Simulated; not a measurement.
Q: These are the eigenvalues of the occupied orbitals of an atom or ion with whole-number occupations (Ry). All-electron calculation, Dirac Kohn-Sham, PBE, spin-unpolarised, spherical densities, finite nucleus; Fermi nuclear charge, rms radius of each element as measured or else 0.836 A^(1/3) + 0.57 fm. Program: a radial shooting solver on a logarithmic mesh with Libxc functionals.

orbital  eigenvalue
1s1/2     -10714.53
2s1/2     -2076.662
2p1/2     -2012.490
2p3/2     -1559.864
3s1/2     -539.9242
3p1/2     -509.7711
3p3/2     -402.9627
3d3/2     -355.5024
3d5/2     -335.1420
4s1/2     -145.3230
4p1/2     -131.1778
4p3/2     -102.0548
4d3/2     -79.73890
4d5/2     -74.59839
4f5/2     -45.19059
4f7/2     -43.75414
5s1/2     -34.22808
5p1/2     -28.33258
5p3/2     -20.73197
5d3/2     -12.10588
5d5/2     -10.98662
6s1/2      -5.60229
6p1/2      -3.84766
6p3/2      -2.69978
5f5/2      -1.56295
5f7/2      -1.40503

Which element is it, and in what charge state? The configuration may be excited.

A: Z = 101, mendelevium, charge +2: Md2+ in [Rn] 5f(5/2: 6, 7/2: 7). The list shows which subshells hold electrons but not how many an open one holds; the 1s level, -5357.3 hartree, gives Z - s = 103.5 by -(Z - s)^2/2, which with screening and relativity narrows Z to a few neighbours, and the depths of the outer levels then fix element, charge and occupations together.

Cost: the run behind this needed 0.22 s of wall time on one thread (processor not recorded).
